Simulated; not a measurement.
Reactions of C3H5FO, SMILES `OC1(F)CC1`.

Gas-phase electronic energies from the program, PBE0-D4/def2-TZVP geometries. CBS: MP2 limit from def2 TZ/QZ plus the TZ coupled-cluster correction, frozen cores. This one scheme is used for every species, atoms too. Double bonds are as drawn, so ΔE can hold a change between cis and trans. Functionals use def2-TZVPP. B3LYP here is the variant with VWN-RPA as its local correlation; programs differ in this. No spin–orbit coupling; open shells (•) take unrestricted orbitals. Spin–orbit coupling would lower the free atoms: a little for C, F, O. For Se outer-core shells are correlated without core-valence functions, so the limit isn't a true one: a few kJ/mol of doubt a bond, and 10 to 20 or more in all where bonds break to atoms. Scalar relativity is left out up to krypton. One conformer a species, not always the lowest.

```
                                  reaction  CCSD(T)/CBS(def2) (kcal/mol)
                `OC1(F)CC1` → `C/C(F)=C\O`                          -3.4
                   `OC1(F)CC1` → `FCC1CO1`                             ?
     `OC1(F)CC1` + NH₃ → `NC1(F)CC1` + H₂O                          -5.0
                  `OC1(F)CC1` → `C=CC(O)F`                             ?
                 `OC1(F)CC1` → `CC1(F)CO1`                           0.6
                   `OC1(F)CC1` → `FC1CCO1`                          -0.3
     `OC1(F)CC1` + H–F → `FC1(F)CC1` + H₂O                           2.8
`OC1(F)CC1` + H₂Se → `OC1([SeH])CC1` + H–F                             ?
       `OC1(F)CC1` → 3 C• + F• + 5 H• + O•                         965.8
                  `OC1(F)CC1` → `CO/C=C/F`                          11.2
```

Question: Fill in the missing values. (Best estimate.)

Answer: the program gave: `OC1(F)CC1` → `FCC1CO1`: +11.4 kcal/mol; `OC1(F)CC1` → `C=CC(O)F`: -9.3 kcal/mol; `OC1(F)CC1` + H₂Se → `OC1([SeH])CC1` + H–F: -5.8 kcal/mol.

Largest T1 diagnostic: 0.012, for `CO/C=C/F`.

Wall times of runs on species here (2 to 11 atoms): PBE0-D4/def2-TZVPP single point (14 runs), 0.15 to 9.5 s each; PBE0-D4/def2-TZVP relaxation (14 runs), 0.76 to 85 s each; PBE0-D4/def2-TZVP vibrational analysis (8 runs), 0.8 s to 4.1 min each; CCSD(T)/def2-TZVPP single point (14 runs), 0.25 s to 4.9 min each. They ran on 2 to 4 threads of various AMD EPYC, Arm Neoverse and Intel Xeon processors (where recorded). Some hosts were shared, and the program was a development build.
